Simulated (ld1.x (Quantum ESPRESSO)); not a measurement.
# Which change was made? (Ac, TM)

```json
{"Element": "actinium (Ac)", "Generator": "ld1.x (Quantum ESPRESSO) 7.5", "Type": "norm-conserving Troullier–Martins (Kleinman–Bylander form)", "Functional": "PBE", "Relativity": "fully relativistic", "Frozen core": "[Xe] 4f14 5d10 6s2", "Valence charge": "9", "Reference configuration": "6p6 6d1 7s2 7p0", "Partial waves": "7s (bound): rc 2.90 bohr; 6p (bound): rc 2.80 bohr; 5f channel at 0.35 Ry: rc 2.40 bohr; 6d (bound): rc 3.10 bohr", "Local potential": "the d channel", "Core correction": "none"}
```

Open shells are filled in proportion to 2j + 1 (rel_dist='average').

Cutoffs, loose and tight: the cutoffs (Ry, on a coarse ladder) from which the occupation-weighted sum of valence levels, in a spherical-Bessel basis at the reference potential, stays within 10 and 1 mRy of its value at 400 Ry. They do not see the model core or the augmentation charge, which bear on the density cutoff. Test errors are all-electron minus pseudo excitation energies from the reference, over the configurations 6p6 6d1 7s1 7p0; 6p6 6d1 7s0 7p0; 6p6 6d0 7s0 7p0; 6p6 6d0 7s2 7p1; 6p6 6d1 7s0 7p2; 6p6 6d2 7s0 7p0; 6p6 6d1 7s1.5 7p0; variants that change the core or the reference have their own tests.

The base gives: outcome: generated, misses its reference levels by 0.24 eV; cutoff, loose: 15 Ry; cutoff, tight: 30 Ry; bound ghosts: s; largest test error (meV): +97.

Task: After one change the result is: outcome: generated, misses its reference levels by 0.24 eV; cutoff, loose: 10 Ry; cutoff, tight: 25 Ry; bound ghosts: s; largest test error (meV): +152. Which change was it?
A. wave 6p (bound): rc 2.80 bohr becomes 6p (bound): rc 3.74 bohr
B. wave 6p (bound): rc 2.80 bohr becomes 6p (bound): rc 3.12 bohr
C. wave 6p (bound): rc 2.80 bohr becomes 6p (bound): rc 2.02 bohr

Result: A. The others give: wave 6p (bound): rc 2.80 bohr becomes 6p (bound): rc 3.12 bohr → outcome: generated, misses its reference levels by 0.24 eV; cutoff, loose: 12 Ry; cutoff, tight: 25 Ry; bound ghosts: s; largest test error (meV): +121 | wave 6p (bound): rc 2.80 bohr becomes 6p (bound): rc 2.02 bohr → outcome: generated, misses its reference levels by 0.24 eV; cutoff, loose: 35 Ry; cutoff, tight: 50 Ry; bound ghosts: s; largest test error (meV): +77.

Run times: 4 timed runs behind this took 2.9 to 3.1 s of wall time each, on one thread (processor not recorded).
